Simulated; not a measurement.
An input meant for Co(C5H4Br)(CO)2 (C₇H₄BrCoO₂) (charge 0, singlet).

A further run on Co(C5H4Br)(CO)2 (C7H4BrCoO2).

```yaml
crystal:
  periodic: [false, false, false]
  atoms:
    - {symbol: Co, position_ang: [-0.052877, -0.001307, -0.713916]}
    - {symbol: C, position_ang: [1.137435, 0.036768, 0.968380]}
    - {symbol: Br, position_ang: [3.013255, 0.090661, 1.064964]}
    - {symbol: C, position_ang: [0.283856, 1.189628, 0.992930]}
    - {symbol: C, position_ang: [-1.042598, 0.692989, 0.967227]}
    - {symbol: C, position_ang: [-0.999904, -0.756393, 0.973187]}
    - {symbol: C, position_ang: [0.352860, -1.168140, 0.993873]}
    - {symbol: H, position_ang: [0.609837, 2.227915, 1.011722]}
    - {symbol: H, position_ang: [-1.949758, 1.297477, 0.947432]}
    - {symbol: H, position_ang: [-1.868823, -1.414521, 0.956374]}
    - {symbol: H, position_ang: [0.743461, -2.184011, 1.010712]}
    - {symbol: C, position_ang: [1.196381, -0.021432, -1.904653]}
    - {symbol: O, position_ang: [2.039961, -0.034223, -2.691465]}
    - {symbol: C, position_ang: [-1.310600, 0.016074, -1.893089]}
    - {symbol: O, position_ang: [-2.152478, 0.028515, -2.683681]}
basis:
  gaussian: {orbitals: cc-pVTZ, fitting: {mean_field: def2-universal-jkfit}}
magnetization: {spin_polarized: true, initial_magnetization: 0}
hamiltonian: {xc: {name: HF}}
correlation: {active_space: {window: {electrons: 3, orbitals: 2}}}
output: {forces: true}
```

```sh
$ dft run in.yaml --threads 2 --pin off --events-out ev --progress --plain --max-ram 32768MiB --backend cuda --devices 0, --max-vram 18GiB
```

Output, abridged:

```
Error: invalid value for `correlation.active_space`: it starts from restricted Hartree–Fock orbitals; set hamiltonian.xc: hf without magnetization.spin_polarized
```

The calculation behind this (15 atoms in its input) lasted 0.05 s of wall time on one NVIDIA H100 GPU, with 2 threads of AMD EPYC 7R13. The host and GPU were shared with other jobs. The program was a development build.
